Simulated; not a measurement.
Total energies of ZrCp(SMe)3 (C8H14S3Zr) from the program at PBE0-D4/def2-TZVP, gas phase (1 Eh = 27.2114 eV = 2625.5 kJ/mol). The reference geometry is relaxed at PBE-D4/def2-SVP.

```
                 state                    geometry  energy (Eh)
      charge 0 singlet                   reference  -1554.44428
      charge 1 doublet                   reference  -1554.14855
      charge 1 doublet  relaxed at PBE-D4/def2-SVP  -1554.17269
     charge -1 doublet                   reference  -1554.46248
free Zr atom (triplet)                           –    -46.88229
 free C atom (triplet)                           –    -37.80537
 free H atom (doublet)                           –     -0.50104
 free S atom (triplet)                           –   -397.97371
```

In the def2 sets Zr takes a core potential; there is no spin–orbit coupling. Single mean-field runs in def2-TZVP are fitted with def2-universal-jkfit.

(1) Work out the vertical ionisation energy to the doublet.

(2) Work out the vertical electron affinity, to the doublet.

(3) Give the fundamental gap IE − EA, the Mulliken electronegativity (IE + EA)/2 and the hardness (IE − EA)/2.

(4) How much does the charge 1 doublet relax, and what is the adiabatic ionisation energy?

(5) What is the binding energy per atom against free atoms?

(1) E(charge 1 doublet) − E(charge 0 singlet) = -1554.14855 − (-1554.44428) = 0.29573 Eh = 8.05 eV. For comparison, −ε of the highest occupied level is 6.59 eV at this level, 1.46 eV less.

(2) E(charge 0 singlet) − E(charge -1 doublet) = -1554.44428 − (-1554.46248) = 0.01820 Eh = 0.50 eV. The basis lacks diffuse functions, which makes affinities too small.

(3) From the values in Eh: IE − EA = 0.29573 − 0.01820 = 0.27753 Eh = 7.55 eV; (IE + EA)/2 = 4.27 eV; (IE − EA)/2 = 3.78 eV. The HOMO–LUMO gap of the same run is 4.89 eV, 2.66 eV smaller than the fundamental gap.

(4) Relaxation: -1554.14855 − (-1554.17269) = 0.02414 Eh = 0.66 eV. Adiabatic ionisation energy: 0.27159 Eh = 7.39 eV, without zero-point energy. 

(5) Atoms: 1 × (-46.88229) + 8 × (-37.80537) + 14 × (-0.50104) + 3 × (-397.97371) = -1550.26094 Eh. Binding: -1550.26094 − (-1554.44428) = 4.18334 Eh = 113.83 eV, or 4.38 eV for each of 26 atoms (no zero-point energy, no counterpoise term).

At PBE0-D4/def2-TZVP the highest occupied level of the charge -1 doublet lies above zero (up to 0.83 eV). By energy differences its removal costs 0.49 eV (vertical, to the charge 0 singlet, at PBE0-D4/def2-TZVP); self-interaction error and the lack of diffuse functions both raise the level.

Cost: 4 timed runs behind this (PBE0-D4/def2-TZVP single point; inputs of 26 atoms) took 3.9 to 9.1 s of wall time each, on one NVIDIA H100 GPU, with 2 threads of AMD EPYC 7R13. Launch command: `dft run in.yaml --threads 2 --pin off --events-out ev --progress --plain --max-ram 22528MiB --backend cuda --devices 0, --max-vram 18GiB`. The hosts and some GPUs were shared, and the program was a development build.
